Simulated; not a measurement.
Reaction (formal exchange of groups at the Si–C bond): `C[SiH2]C1=C(F)C1` + `C[SiH2][SiH2]F` → `C[SiH2][SiH2][SiH2]F` + `CC1=C(F)C1`

Isolated molecules relaxed with PBE0-D4/def2-TZVP; ΔE leaves out vibrations. CCSD(T)/CBS adds triple-zeta CCSD(T) − MP2 to the extrapolated MP2 energy (def2 sets, frozen cores). DFT in def2-TZVPP. B3LYP here is the variant with VWN-RPA as its local correlation; programs differ in this. One conformer a species, not always the lowest.

```json
{"level": "PBE-D4", "ΔE (kJ/mol)": "26.3", "difference from CCSD(T)/CBS": "-17.6"}
{"level": "r2SCAN-D4", "ΔE (kJ/mol)": "39.2", "difference from CCSD(T)/CBS": "-4.7"}
{"level": "PBE0-D4", "ΔE (kJ/mol)": "29.3", "difference from CCSD(T)/CBS": "-14.6"}
{"level": "B3LYP-D4", "ΔE (kJ/mol)": "39.6", "difference from CCSD(T)/CBS": "-4.3"}
{"level": "ωB97X-V", "ΔE (kJ/mol)": "38.8", "difference from CCSD(T)/CBS": "-5.1"}
{"level": "ωB97M-V", "ΔE (kJ/mol)": "46.6", "difference from CCSD(T)/CBS": "2.7"}
{"level": "B2PLYP", "ΔE (kJ/mol)": "45.8", "difference from CCSD(T)/CBS": "1.9"}
{"level": "PBE", "ΔE (kJ/mol)": "28.0", "difference from CCSD(T)/CBS": "-15.9"}
{"level": "r2SCAN", "ΔE (kJ/mol)": "39.7", "difference from CCSD(T)/CBS": "-4.2"}
{"level": "PBE0", "ΔE (kJ/mol)": "30.9", "difference from CCSD(T)/CBS": "-13.0"}
{"level": "B3LYP", "ΔE (kJ/mol)": "42.3", "difference from CCSD(T)/CBS": "-1.6"}
{"level": "HF/def2-TZVPP", "ΔE (kJ/mol)": "50.9", "difference from CCSD(T)/CBS": "7.0"}
{"level": "MP2/def2-TZVPP", "ΔE (kJ/mol)": "50.2", "difference from CCSD(T)/CBS": "6.3"}
{"level": "SCS-MP2/def2-TZVPP", "ΔE (kJ/mol)": "50.4", "difference from CCSD(T)/CBS": "6.5"}
{"level": "CCSD/def2-TZVPP", "ΔE (kJ/mol)": "43.5", "difference from CCSD(T)/CBS": "-0.4"}
{"level": "CCSD(T)/def2-TZVPP", "ΔE (kJ/mol)": "42.9", "difference from CCSD(T)/CBS": "-1.0"}
{"level": "HF/def2-QZVPP", "ΔE (kJ/mol)": "52.1", "difference from CCSD(T)/CBS": "8.2"}
{"level": "MP2/def2-QZVPP", "ΔE (kJ/mol)": "51.2", "difference from CCSD(T)/CBS": "7.3"}
{"level": "SCS-MP2/def2-QZVPP", "ΔE (kJ/mol)": "51.4", "difference from CCSD(T)/CBS": "7.5"}
{"level": "HF/CBS(def2)", "ΔE (kJ/mol)": "52.3", "difference from CCSD(T)/CBS": "8.4"}
{"level": "MP2/CBS(def2)", "ΔE (kJ/mol)": "51.2", "difference from CCSD(T)/CBS": "7.3"}
{"level": "CCSD/CBS(def2)", "ΔE (kJ/mol)": "44.6", "difference from CCSD(T)/CBS": "0.7"}
{"level": "CCSD(T)/CBS", "ΔE (kJ/mol)": "43.9", "difference from CCSD(T)/CBS": "0"}
```

Largest T1 diagnostic among the species: 0.012.

CCSD(T)/CBS has its own doubt, a few kJ/mol and more with outer-core shells, so smaller differences from it don't rank the levels.

Wall times of runs on species here (10 to 14 atoms): PBE0-D4/def2-TZVPP single point (4 runs), 2.1 to 4 s each on 2 to 4 threads, plus one NVIDIA H100 GPU for one of the runs; B3LYP-D4/def2-TZVPP single point (4 runs), 2.4 to 6.5 s each on 2 to 4 threads, plus one NVIDIA H100 GPU for one of the runs; wB97X-V/def2-TZVPP single point (4 runs), 3.8 to 10 s each on 2 to 4 threads, plus one NVIDIA H100 GPU for one of the runs; B97M-V/def2-TZVPP single point (3 runs), 6 to 13 s each on 2 to 4 threads; PBE0-D4/def2-TZVP relaxation (4 runs), 19 to 48 s each on 2 to 4 threads, plus one NVIDIA H100 GPU for one of the runs; PBE0-D4/def2-TZVP vibrational analysis (3 runs), 95 s to 4 min each on 2 to 4 threads. They ran on various AMD EPYC and Arm Neoverse processors. The hosts and some GPUs were shared with other jobs. The program was a development build.
